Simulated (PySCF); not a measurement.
C6H7OS (doublet state).
Atom-mapped SMILES: `[CH2:1][c:2]1[cH:3][cH:4][c:5]([O:6][CH3:7])[s:8]1` (hydrogens: H9, H10 on C1; H11 on C3; H12 on C4; H13, H14, H15 on C7)

Geometry (GFN2-xTB, Å), atoms numbered from 1 in this order:
```xyz
15
C6H7OS angstrom
C     -2.8012   -0.9752    0.1920
C     -1.6520   -0.2648    0.0888
C     -1.4704    1.1297   -0.0304
C     -0.1455    1.5240   -0.1154
C      0.7445    0.4700   -0.0677
O      2.0790    0.5975   -0.1324
C      2.8388   -0.5862   -0.0735
S     -0.0669   -1.0627    0.0877
H     -2.7982   -2.0454    0.2786
H     -3.7503   -0.4717    0.1911
H     -2.3058    1.8046   -0.0502
H      0.1870    2.5414   -0.2120
H      2.5914   -1.2526   -0.9062
H      3.8811   -0.2823   -0.1397
H      2.6644   -1.1184    0.8673
```

The hyperfine couplings belong to this conformer and change with its torsions.

Level of theory: PySCF, UKS B3LYP, pcH-1 on C H O S, non-relativistic, mean-field spin-orbit, GIAO. The structure is a single GFN2-xTB conformer in the gas phase; no vibrational or solvent corrections. A GFN2-xTB geometry isn't a minimum of the functional, and hyperfine couplings can be far from their values at a DFT geometry.

Question: What are Nα, Nβ and the exact ⟨S²⟩?

Answer: 67 electrons with 2S = 1: 34 α and 33 β; S(S+1) = 0.75.

Mulliken spin populations, one withheld:

| atom | bound to | population |
| --- | --- | --- |
| C1 | C2, H9, H10 | ? |
| C2 | C1, C3, S8 | -0.1863 |
| C3 | C2, C4, H11 | +0.3855 |
| C4 | C3, C5, H12 | -0.1089 |
| C5 | C4, O6, S8 | +0.2986 |
| O6 | C5, C7 | +0.0543 |
| C7 | O6, H13, H14, H15 | -0.0053 |
| S8 | C5, C2 | +0.0257 |
| H9 | C1 | -0.0266 |
| H10 | C1 | -0.0262 |
| H11 | C3 | -0.0170 |
| H12 | C4 | +0.0026 |
| H13 | C7 | +0.0043 |
| H14 | C7 | -0.0002 |
| H15 | C7 | +0.0043 |

Question: Complete the table.

Answer: The populations add up to Nα − Nβ = 1, and the others sum to 0.4048, so C1 holds +0.595.

Question: Sum the populations by element and by sign.

Answer: Carbon +0.98, oxygen +0.05, sulfur +0.03, hydrogen -0.06. The positive populations sum to 1.37, the negative ones to -0.37.

Question: With ⟨S²⟩ = 0.7763, find the sum of squared α–β overlaps and estimate the admixture of higher spin.

Answer: Σ|⟨iα|jβ⟩|² over occupied orbitals = Nβ − [⟨S²⟩ − S(S+1)] = 33 − 0.0263 = 32.9737. If the quartet state (S + 1) were the only admixture, its weight would be 0.0263/(2S + 2) = 0.88 %. For Kohn–Sham this describes the determinant of the orbitals, not the true wave function.

Question: What Fermi-contact NMR shifts do the couplings of C1, C2, C3, C4, C5, C7, H9 imply at 298 K (Curie law, g = gₑ)?

Answer: δ = a_FC·h·gₑ μB S(S+1)/(3 g_N μN kT), with k/h = 20836.6 MHz/K:

```csv
nuclei,isotope,a_FC (MHz),g_N,contact shift (ppm)
C1,13C,46.80,1.4048,+4931
C2,13C,-40.09,1.4048,-4224
C3,13C,33.78,1.4048,+3559
C4,13C,-24.61,1.4048,-2593
C5,13C,31.90,1.4048,+3361
C7,13C,-2.45,1.4048,-258
H9,1H,-36.43,5.5857,-966
```

All at the stated temperature.

H9 and H10 aren't averaged: C1 is flat or nearly so (angle sum 360°), and its turn about the short C1–C2 bond (1.36 Å) is taken as slow.

C1, the radical centre as drawn in `[CH2]c1ccc(OC)s1`, holds a spin population of +0.60 out of 1.

Time and hardware: the PySCF run behind this (15 atoms in its input) took 85 s of wall time on one thread of Arm Neoverse V1, with a peak memory of 0.97 GiB. The host was shared, so the time is rough.
